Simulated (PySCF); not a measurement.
Isomers of C6H7NO2S. Method used: PBE0-D3(BJ)/def2-SVP geometry optimisation, gas phase (PySCF 2.14.0). One conformer each; no zero-point energy, no entropy. No frequencies were run at this level. Point groups hold within 0.08 Å.

Problem. Rank from lowest to highest electronic energy at this level (kJ/mol).
A. `[CH3:1][S:2](=[O:3])(=[O:4])[c:5]1[cH:6][cH:7][cH:8][cH:9][n:10]1` with C1–S2–C5–C6 138°
B. `[CH3:1][S:2](=[O:3])(=[O:4])[c:5]1[cH:6][cH:7][cH:8][n:9][cH:10]1` with C1–S2–C5–C6 95°
C. `[CH3:1][S:2](=[O:3])(=[O:4])[c:5]1[cH:6][cH:7][n:8][cH:9][cH:10]1` with C1–S2–C5–C6 92°

Solution. A (0.0), B (3.4), C (5.7).

Neighbours about 10 kJ/mol apart or less (CS(=O)(=O)c1ccccn1 and CS(=O)(=O)c1cccnc1; CS(=O)(=O)c1cccnc1 and CS(=O)(=O)c1ccncc1) can change places with a better method, another conformer or zero-point energy.

```
            SMILES      E (Eh)  E rel (kJ/mol)  dipole (D)  point group       A, B, C (MHz)
CS(=O)(=O)c1ccccn1  -835.10663             0.0        5.09           C1  2555, 851.8, 741.9
CS(=O)(=O)c1cccnc1  -835.10533             3.4        4.45           C1  2554, 831.1, 732.1
CS(=O)(=O)c1ccncc1  -835.10445             5.7        3.62            –  2583, 819.7, 725.5
```

Problem. How do the relative energies change in single points at PBE0/pcSseg-1 (no added dispersion term) on the same geometries?

Solution. 
```tsv
SMILES	PBE0-D3(BJ)/def2-SVP (kJ/mol)	PBE0/pcSseg-1 (kJ/mol)	shift
CS(=O)(=O)c1ccccn1	0.0	0.0	0.0
CS(=O)(=O)c1cccnc1	3.4	4.0	+0.6
CS(=O)(=O)c1ccncc1	5.7	6.3	+0.6
```

Each column counts from its own lowest isomer. The order is unchanged; the largest shift is 0.6 kJ/mol.

Problem. As an exercise, what shares would exp(−E/RT) give at 500 K from these electronic energies alone (no entropy, no degeneracies)?

Solution. RT = 4.157 kJ/mol: CS(=O)(=O)c1ccccn1 59.1 %, CS(=O)(=O)c1cccnc1 26.0 %, CS(=O)(=O)c1ccncc1 14.9 %.

Wall times with 17 atoms in the input: PBE0/pcSseg-1 NMR shielding (3 runs), 38 to 66 s each; PBE0-D3(BJ)/def2-SVP geometry optimisation (3 runs), 3.5 to 5.7 min each. They ran on one thread (processor not recorded). Each time covers all that its run computed.
